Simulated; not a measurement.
A set of 12 reactions (redistribution), with CCSD(T)/CBS values in kJ/mol:

```
                                                                                             reaction     ΔE
                    `[OH][GeH2][NH][SiH](O)F` + `CO[SiH2]C` → `CO[SiH2][SiH](O)F` + `C[NH][GeH2][OH]`  203.6
          `N[BH][SnH]([F])[Cl]` + `[Cl][Al]1[CH2][O]1` → `[F][SnH]([Cl])[Cl]` + `N[BH][Al]1[CH2][O]1`  104.3
                                     `N[SiH]([AlH2])[SiH3]` + `NBN` → `N[Si](N)([AlH2])[SiH3]` + `BN`   36.9
      `[F][Ga]([F])[O][SiH3]` + `C[O][Ga]([Cl])[Cl]` → `[SiH3][O][Ga]([Cl])[Cl]` + `C[O][Ga]([F])[F]`    1.2
                        `[Cl][InH][Cl]` + `[SiH3][SiH2][GeH3]` → `[Cl][InH][GeH3]` + `[SiH3][SiH2]Cl`   -7.2
                                   `N[SiH](F)C[SiH3]` + `C=C[SiH3]` → `F[SiH2]C[SiH3]` + `C=C[SiH2]N`   26.9
    `[CH2]1C[SiH2][AlH]1` + `O[SiH](O)C[SiH](Cl)Cl` → `[Cl][Al]1[CH2]C[SiH2]1` + `O[SiH](O)C[SiH2]Cl`  -72.5
`C#[C][Hf]([Cl])([Cl])[Cl]` + `[F][In]([Cl])[Cl]` → `[Cl][Hf]([Cl])([Cl])[Cl]` + `C#[C][In]([F])[Cl]`  -51.7
                     `C=C[Si](F)(F)F` + `[Cl][In]([Cl])[I]` → `F[Si](F)(F)I` + `C=[CH][In]([Cl])[Cl]`   86.0
                                  `B[O][Al]([OH])[F]` + `O[CH2][ZnH]` → `[OH][Al]([F])[ZnH]` + `BOCO`   93.5
                    `[F][Y]([F])[Cl]` + `[OH][In]([OH])[F]` → `[F][Y]([F])[F]` + `[OH][In]([OH])[Cl]`  -57.6
                   `[NH2][AlH][SeH]` + `CN[Si](Cl)(Cl)Cl` → `C[NH][AlH][NH2]` + `Cl[Si](Cl)(Cl)[SeH]`   53.4
```

Isolated molecules relaxed with PBE0-D4/def2-TZVP; ΔE leaves out vibrations. CCSD(T)/CBS adds triple-zeta CCSD(T) − MP2 to the extrapolated MP2 energy (def2 sets, frozen cores). This one scheme is used for every species. DFT in def2-TZVPP. B3LYP here is the variant with VWN-RPA as its local correlation; programs differ in this. def2 core potentials past Kr. For Ga, Ge, Hf, I, In, Se, Sn, Y outer-core shells are correlated without core-valence functions, which leaves a few kJ/mol of doubt a bond. Scalar relativity is left out up to krypton. Each species was taken in one conformer, which may not be the lowest.

**Question.** Give the mean, mean absolute and largest difference (level minus CCSD(T)/CBS, kJ/mol) for: PBE-D4, r2SCAN-D4, PBE0-D4, B3LYP-D4, B2PLYP, PBE, PBE0, B3LYP, HF/def2-TZVPP, MP2/def2-TZVPP, SCS-MP2/def2-TZVPP, CCSD(T)/def2-TZVPP, HF/def2-QZVPP, CCSD/CBS(def2). (Best estimate.)

**Answer.** The program gave:
```tsv
level	mean	mean absolute	largest
PBE-D4	-4.6	7.6	-23.2
r2SCAN-D4	0.8	1.6	5.7
PBE0-D4	-2.2	4.8	-17.6
B3LYP-D4	-1.1	3.0	-8.4
B2PLYP	-0.4	1.8	4.3
PBE	-5.1	7.9	-27.2
PBE0	-2.6	5.1	-18.5
B3LYP	-1.9	4.9	-14.9
HF/def2-TZVPP	2.6	7.6	23.1
MP2/def2-TZVPP	1.4	3.9	11.5
SCS-MP2/def2-TZVPP	0.5	2.1	7.0
CCSD(T)/def2-TZVPP	0.2	1.8	3.4
HF/def2-QZVPP	2.3	7.2	22.2
CCSD/CBS(def2)	0.5	1.0	3.2
```

The largest T1 diagnostic in the set is 0.017, for `[OH][In]([OH])[F]` (customary mark 0.02).

CCSD(T)/CBS is a level of theory with its own doubt, and the functionals carry their triple-zeta basis error, so these figures describe this set and don't rank the functionals.

Wall-clock times of runs on species here (4 to 14 atoms): PBE-D4/def2-TZVPP single point (48 runs), 0.7 to 14 s each on 2 to 8 threads, plus one NVIDIA H100 GPU for 4 of the runs; r2SCAN-D4/def2-TZVPP single point (48 runs), 1.1 to 17 s each on 2 to 8 threads, plus one NVIDIA H100 GPU for 4 of the runs; B3LYP-D4/def2-TZVPP single point (48 runs), 0.8 to 13 s each on 2 to 8 threads, plus one NVIDIA H100 GPU for 4 of the runs; CCSD(T)/def2-QZVPP single point (3 runs), 17 to 20 s each on 2 threads, plus one NVIDIA H100 GPU for 2 of the runs; PBE0-D4/def2-TZVP relaxation (48 runs), 3.3 s to 2.1 min each on 2 to 8 threads, plus one NVIDIA H100 GPU for 4 of the runs; PBE0-D4/def2-TZVP vibrational analysis (37 runs), 9 s to 5.3 min each on 2 to 8 threads. They ran on various AMD EPYC, Arm Neoverse and Intel Xeon processors (where recorded). Some hosts and some GPUs were shared, and the program was a development build.
